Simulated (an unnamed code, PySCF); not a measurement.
CCl3, SMILES [C-](Cl)(Cl)Cl, charge -1. Atoms are numbered in the order given.

```xyz
4

C      0.0000     0.0000    -0.7300
Cl     1.5003    -0.8662     0.1013
Cl     0.0000     1.7324     0.1013
Cl    -1.5003    -0.8662     0.1013
```
Charge -1, spin multiplicity 1.

Geometry optimised at r2SCAN-D4/def2-SVPD.

Two levels are set side by side: PBE-D3(BJ)/def2-SVPD (unnamed code) and r2SCAN-D4/def2-SVPD (unnamed code). Each level has its own optimised geometry; the coordinates shown are those of the second. Frequencies come from the Hessian of PySCF at each geometry. Differences are taken from unrounded values.

```tsv
quantity	r2SCAN-D4	PBE-D3(BJ)	PBE-D3(BJ) minus r2SCAN-D4
mean bond length (Å)	1.922	1.929	0.008
bond C1–Cl2 (Å)	1.922	1.929	0.008
bond C1–Cl3 (Å)	1.922	1.929	0.008
bond C1–Cl4 (Å)	1.922	1.929	0.008
highest harmonic wavenumber (cm⁻¹)	559	544	-15
mean harmonic wavenumber (cm⁻¹)	359	348	-11
zero-point energy (kcal/mol)	3.08	2.99	-0.09
```
